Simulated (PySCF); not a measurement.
**Telling isomers of C9H8NP apart by NMR**

[PySCF 2.14.0 with density-fitted response routines: geometry from GFN2-xTB; shieldings: GIAO PBE0/pcSseg-1; no solvent model; a single conformation; non-relativistic Hamiltonian; fast rotation and ring inversion assumed for equivalent nuclei]

References, each an isolated molecule treated in the same way: ¹H (σref 31.72) and ¹³C (σref 186.93) against TMS. Splittings of carbon signals by F and P are missing where no couplings were computed. Where no couplings were computed, multiplicities follow the n + 1 count of equivalent neighbours, and m marks all less simple cases (inequivalent or close neighbours, rings, F or P nearby). Shifts are as computed. Against solution values, carbons near 30 ppm lie about +3 ppm off and those near 130 ppm about +5 ppm. Of 1211 compounds with measured shifts, 218 miss one by over three times the rms of a fit or turn the order of signals round; such compounds aren't used in these exercises.

(1) Tabulate the signals of `C=Cc1ccc(C#N)c(C)p1`, `C#Cc1cnc(C2CC2)cp1`, `C#CP(C=C)c1cccnc1` and their relative energies.

(2) What is the quickest way to tell C=Cc1ccc(C#N)c(C)p1 from C#Cc1cnc(C2CC2)cp1?

(3) What is the quickest way to tell C=Cc1ccc(C#N)c(C)p1 from C#CP(C=C)c1cccnc1?

(4) What is the quickest way to tell C#Cc1cnc(C2CC2)cp1 from C#CP(C=C)c1cccnc1?

## Answers

(1) 
| SMILES | carbon types | δC | δH | E rel. (kcal/mol) |
| --- | --- | --- | --- | --- |
| C=Cc1ccc(C#N)c(C)p1 | 4×C 3×CH 1×CH2 1×CH3 | 186.9, 180.2, 145.4, 141.6, 129.6, 123.3, 121.0, 120.2, 27.5 | 8.46 (m, 1H), 8.08 (m, 1H), 7.32 (m, 1H), 6.49 (m, 1H), 5.81 (m, 1H), 3.06 (m, 3H) | 0.0 |
| C#Cc1cnc(C2CC2)cp1 | 3×C 4×CH 2×CH2 | 169.3, 163.5, 153.8, 147.2, 98.3, 88.6, 24.4, 16.4 | 9.30 (m, 1H), 8.87 (m, 1H), 3.64 (s, 1H), 1.90 (m, 1H), 1.34 (m, 2H), 1.09 (m, 2H) | 38.7 |
| C#CP(C=C)c1cccnc1 | 2×C 6×CH 1×CH2 | 160.2, 156.0, 146.3, 145.3, 135.7, 130.1, 129.9, 106.5, 85.4 | 8.97 (d, 1H), 8.90 (m, 1H), 8.75 (m, 1H), 7.60 (m, 1H), 6.64 (m, 1H), 5.88 (m, 1H), 5.19 (m, 1H), 2.87 (m, 1H) | 41.1 |

Energies are electronic energies at PBE0/pcSseg-1 on these geometries, without zero-point or thermal terms, each for the one conformer computed, which needn't be the lowest.

(2) Count the carbon signals: 9 against 8. The first has a terminal =CH2 carbon at 120.2 ppm, the second a three-membered-ring carbon (CH) at 24.4 ppm. Their most deshielded carbons lie at 186.9 and 169.3 ppm. In the proton spectra the most deshielded non-exchanging signals are 8.46 (m, 1H) and 9.30 (m, 1H).

(3) Both give the same number of carbon signals, but DEPT or the intensities differ. The first has a methyl carbon on an aromatic ring (CH3) at 27.5 ppm, the second an alkyne carbon (C) at 85.4 ppm. Their most deshielded carbons lie at 186.9 and 160.2 ppm. In the proton spectra the most deshielded non-exchanging signals are 8.46 (m, 1H) and 8.97 (d, 1H).

(4) Count the carbon signals: 8 against 9. The first has a three-membered-ring carbon (CH) at 24.4 ppm, the second a terminal =CH2 carbon at 129.9 ppm. Their most deshielded carbons lie at 169.3 and 160.2 ppm.

Run times: 3 timed runs behind this (PBE0/pcSseg-1 NMR shielding; inputs of 19 atoms) needed 50 s to 2.1 min of wall time each, on one thread of Arm Neoverse V1 (where recorded). Some hosts were shared with other jobs, which can slow a run.
